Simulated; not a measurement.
Basis sets compared for cis-Ti(py)2Br4 (C₁₀H₁₀Br₄N₂Ti). Total charge 0; singlet. Geometry r2SCAN-D4/def2-SVP. The program on 2 threads of AMD EPYC 7R13 on a shared host and a share (18 GiB) of an NVIDIA H100 80GB HBM3; times are rough, and most runs start from earlier orbitals.

```xyz
27

Br   -4.020   -0.595    1.264
Br   -2.551    2.657    2.137
Br   -2.491    1.470   -1.230
Br   -0.898   -0.399    2.990
C     0.738    1.387   -0.603
C     1.995    1.928   -0.866
C     2.667    2.604    0.154
C     2.053    2.700    1.403
C     0.801    2.116    1.588
C     0.154   -1.676    0.145
C     0.689   -2.778   -0.518
C    -0.077   -3.415   -1.495
C    -1.349   -2.913   -1.775
C    -1.804   -1.798   -1.073
N     0.150    1.471    0.603
N    -1.069   -1.188   -0.126
Ti   -1.982    0.622    1.027
H     0.167    0.881   -1.386
H     2.426    1.826   -1.865
H     3.649    3.052   -0.023
H     2.530    3.221    2.237
H     0.295    2.158    2.555
H     0.711   -1.169    0.938
H     1.690   -3.130   -0.256
H     0.308   -4.291   -2.026
H    -1.993   -3.373   -2.527
H    -2.789   -1.369   -1.272
```

Single mean-field runs in def2-TZVP are fitted with def2-universal-jkfit. The restricted singlet is unstable towards broken spin symmetry in Hartree–Fock (as tested in another run); at PBE-D4/def2-TZVP, PBE0-D4/def2-SVP, PBE0-D4/def2-TZVP this wasn't settled. No other spin state of charge 0 was run.

Binding counts from free atoms (Br doublet, C triplet, N quartet, Ti triplet, H doublet) in the same basis, without a counterpoise term.

| level | functions | energy (Eh) | HOMO (eV) | LUMO (eV) | binding per atom (eV) | wall time |
| --- | --- | --- | --- | --- | --- | --- |
| PBE-D4/def2-SVP | 377 | -11638.9307 | -5.79 | -3.69 | 4.92 | 15 s |
| PBE0-D4/def2-SVP | 377 | -11639.3207 | -7.02 | -3.05 | 4.76 | 13 s |

Q: Estimate the rows for PBE-D4/def2-TZVP (with forces), PBE0-D4/def2-TZVP.

A: 
```tsv
level	functions	energy (Eh)	HOMO (eV)	LUMO (eV)	binding per atom (eV)	wall time
PBE-D4/def2-TZVP (with forces)	669	-11640.8121	-5.99	-3.82	–	18 s
PBE0-D4/def2-TZVP	669	-11641.1967	-7.16	-3.08	4.69	17 s
```
